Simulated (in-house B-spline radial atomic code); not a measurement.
Cf7+: [Xe] 4f14 5d10 5f5 6s2 6p5 8s1 (an excited or competing configuration)

Computed with a radial B-spline atomic code at the basis-set limit: Dirac-Hartree-Fock, average of configuration, Fermi nucleus of rms radius 5.84348 fm.

Effective charges: Z_r = [3n² - l(l+1)]/(2<r>) from the radius, Z_e = n√(-2ε) from the energy, and Slater's rules. Values are occupation-weighted means over j. An effective charge above Z reflects the relativistic contraction of the inner shells.

```json
{"shell": "1s", "electrons": "2", "ε (eV)": "-136090", "<r> (bohr)": "0.0124", "Z_r": "120.96", "Z_e": "100.01", "Slater": "97.70"}
{"shell": "2s", "electrons": "2", "ε (eV)": "-26347", "<r> (bohr)": "0.05115", "Z_r": "117.31", "Z_e": "88.01", "Slater": "93.85"}
{"shell": "2p", "electrons": "6", "ε (eV)": "-21929", "<r> (bohr)": "0.04843", "Z_r": "103.24", "Z_e": "80.29", "Slater": "93.85"}
{"shell": "3s", "electrons": "2", "ε (eV)": "-6965.7", "<r> (bohr)": "0.1335", "Z_r": "101.13", "Z_e": "67.88", "Slater": "86.75"}
{"shell": "3p", "electrons": "6", "ε (eV)": "-5722", "<r> (bohr)": "0.1382", "Z_r": "90.48", "Z_e": "61.52", "Slater": "86.75"}
{"shell": "3d", "electrons": "10", "ε (eV)": "-4521.6", "<r> (bohr)": "0.1279", "Z_r": "82.07", "Z_e": "54.69", "Slater": "76.85"}
{"shell": "4s", "electrons": "2", "ε (eV)": "-1976.3", "<r> (bohr)": "0.2884", "Z_r": "83.21", "Z_e": "48.21", "Slater": "70.25"}
{"shell": "4p", "electrons": "6", "ε (eV)": "-1558.8", "<r> (bohr)": "0.3104", "Z_r": "74.10", "Z_e": "42.82", "Slater": "70.25"}
{"shell": "4d", "electrons": "10", "ε (eV)": "-1107.2", "<r> (bohr)": "0.3237", "Z_r": "64.88", "Z_e": "36.08", "Slater": "58.85"}
{"shell": "4f", "electrons": "14", "ε (eV)": "-675.18", "<r> (bohr)": "0.3154", "Z_r": "57.08", "Z_e": "28.18", "Slater": "47.45"}
{"shell": "5s", "electrons": "2", "ε (eV)": "-558.46", "<r> (bohr)": "0.5913", "Z_r": "63.42", "Z_e": "32.03", "Slater": "40.35"}
{"shell": "5p", "electrons": "6", "ε (eV)": "-420.05", "<r> (bohr)": "0.6603", "Z_r": "55.28", "Z_e": "27.78", "Slater": "40.35"}
{"shell": "5d", "electrons": "10", "ε (eV)": "-260.88", "<r> (bohr)": "0.7612", "Z_r": "45.32", "Z_e": "21.89", "Slater": "26.85"}
{"shell": "6s", "electrons": "2", "ε (eV)": "-170.95", "<r> (bohr)": "1.22", "Z_r": "44.26", "Z_e": "21.27", "Slater": "16.35"}
{"shell": "6p", "electrons": "5", "ε (eV)": "-128.9", "<r> (bohr)": "1.409", "Z_r": "37.62", "Z_e": "18.47", "Slater": "16.35"}
{"shell": "5f", "electrons": "5", "ε (eV)": "-122.61", "<r> (bohr)": "0.9718", "Z_r": "32.41", "Z_e": "15.01", "Slater": "18.60"}
{"shell": "8s", "electrons": "1", "ε (eV)": "-41.974", "<r> (bohr)": "3.966", "Z_r": "24.21", "Z_e": "14.05", "Slater": "8.00"}
```

The least bound orbital is 8s1/2 at -41.97 eV, and it is also the most diffuse (<r> = 3.966 bohr).

Spin-orbit splittings of the orbital energies (j = l + 1/2 above j = l - 1/2 when positive): 2p 5271 eV, 3p 1246 eV, 3d 241.3 eV, 4p 339.2 eV, 4d 61.24 eV, 4f 16.56 eV, 5p 86.61 eV, 5d 13.45 eV, 6p 19.73 eV, 5f 2.075 eV.

For the 1s electron the small component carries 14.8 % of the norm, the zero-frequency Breit interaction raises the level by 639.4 eV, self-energy by 455.3 eV, and vacuum polarisation lowers it by 125.2 eV.

Timing: the run behind this took 2.9 s of wall time on one thread (processor not recorded).
